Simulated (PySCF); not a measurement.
**Radial density of No⁶²⁺ (nobelium, charge +62)**

r2SCAN, [Kr] 4d4, high-spin 5D determinant. Calculation: PySCF 2.14, in an uncontracted even-tempered set (18 s from 10 bohr⁻², ratio 2.5; 14 p from 13 bohr⁻², ratio 2.5; 8 d from 13 bohr⁻², ratio 2.5; 4 f from 55 bohr⁻², ratio 2.7; 3 g from 83 bohr⁻², ratio 2.7); scalar relativity by spin-free X2C-1e.

```json
{"r (bohr)": "0.0108", "4πr²ρ (e/bohr)": "141.4", "4πr²(ρα − ρβ)": "0.0115"}
{"r (bohr)": "0.0181", "4πr²ρ (e/bohr)": "141.1", "4πr²(ρα − ρβ)": "0.1419"}
{"r (bohr)": "0.0304", "4πr²ρ (e/bohr)": "200.8", "4πr²(ρα − ρβ)": "1.1729"}
{"r (bohr)": "0.0512", "4πr²ρ (e/bohr)": "171.1", "4πr²(ρα − ρβ)": "5.4589"}
{"r (bohr)": "0.0861", "4πr²ρ (e/bohr)": "177.8", "4πr²(ρα − ρβ)": "7.9268"}
{"r (bohr)": "0.145", "4πr²ρ (e/bohr)": "122.6", "4πr²(ρα − ρβ)": "0.0685"}
{"r (bohr)": "0.244", "4πr²ρ (e/bohr)": "71.15", "4πr²(ρα − ρβ)": "19.6016"}
{"r (bohr)": "0.410", "4πr²ρ (e/bohr)": "13.95", "4πr²(ρα − ρβ)": "4.7599"}
{"r (bohr)": "0.690", "4πr²ρ (e/bohr)": "0.04582", "4πr²(ρα − ρβ)": "0.0227"}
```

Densities and radii are taken from the X2C orbitals without a picture-change correction, which distorts them close to the nucleus.

Spin-orbit coupling is strong in this species (close to jj coupling), so the high-spin LS determinant is a model state, not a physical level.
